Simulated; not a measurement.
Program: an electronic-structure code.

Input:

```yaml
crystal:
  periodic: [false, false, false]
  atoms:
    - { symbol: B, position_ang: [0.086213, -1.067518, -0.333228] }
    - { symbol: H, position_ang: [-0.655139, -1.978419, -0.522336] }
    - { symbol: O, position_ang: [1.265465, -0.940699, -0.95403] }
    - { symbol: H, position_ang: [1.46188, -1.642889, -1.55806] }
    - { symbol: F, position_ang: [-0.26189, -0.128934, 0.524712] }
    - { symbol: P, position_ang: [-0.126866, 3.242631, 1.329856] }
    - { symbol: H, position_ang: [0.489227, 4.335506, 1.962069] }
    - { symbol: H, position_ang: [1.019504, 2.823953, 0.638933] }
    - { symbol: H, position_ang: [0.030806, 2.358566, 2.406786] }
basis:
  gaussian: { orbitals: "6-31G*" }
hamiltonian:
  xc: hf
neb:
  order_check: false
  images: 8
  f_tol: 0.05
  max_iterations: 8
  climbing: false
  final_atoms:
    - { symbol: B, position: [0.49071171, 1.06593758, -0.46039791] }
    - { symbol: H, position: [-0.5750772, -1.42596566, 2.18638436] }
    - { symbol: O, position: [1.06820988, -0.01437018, 0.08809529] }
    - { symbol: H, position: [1.06929999, -0.77364918, -0.48257185] }
    - { symbol: F, position: [0.00359323, 0.98024813, -1.69129389] }
    - { symbol: P, position: [0.25025684, 2.69837335, 0.55908586] }
    - { symbol: H, position: [1.48515927, 2.71240631, 1.21975782] }
    - { symbol: H, position: [0.57609202, 3.61303723, -0.45214573] }
    - { symbol: H, position: [-1.05904574, -1.85382058, 2.52778804] }
  initial_path: idpp
```

Command:

```bash
$ dft run input.yaml --threads 1 --pin off --max-ram 2048MiB --backend cpu --events-out ev --progress --plain --runs-dir out
```

Q: Does this input run?

A: The program refused the input.

```
Error: 9 input errors — fix all and re-run
  1. invalid value for `neb.final_atoms`: atom 0 takes position alone, and under basis.gaussian position_ang alone
  2. invalid value for `neb.final_atoms`: atom 1 takes position alone, and under basis.gaussian position_ang alone
  3. invalid value for `neb.final_atoms`: atom 2 takes position alone, and under basis.gaussian position_ang alone
  4. invalid value for `neb.final_atoms`: atom 3 takes position alone, and under basis.gaussian position_ang alone
  5. invalid value for `neb.final_atoms`: atom 4 takes position alone, and under basis.gaussian position_ang alone
  6. invalid value for `neb.final_atoms`: atom 5 takes position alone, and under basis.gaussian position_ang alone
  7. invalid value for `neb.final_atoms`: atom 6 takes position alone, and under basis.gaussian position_ang alone
  8. invalid value for `neb.final_atoms`: atom 7 takes position alone, and under basis.gaussian position_ang alone
  9. invalid value for `neb.final_atoms`: atom 8 takes position alone, and under basis.gaussian position_ang alone
```

Time and hardware: the run behind this (9 atoms in its input) lasted 0.02 s of wall time on one thread of AMD EPYC 9R45 (Zen 5). The host was shared, and the program was a development build.
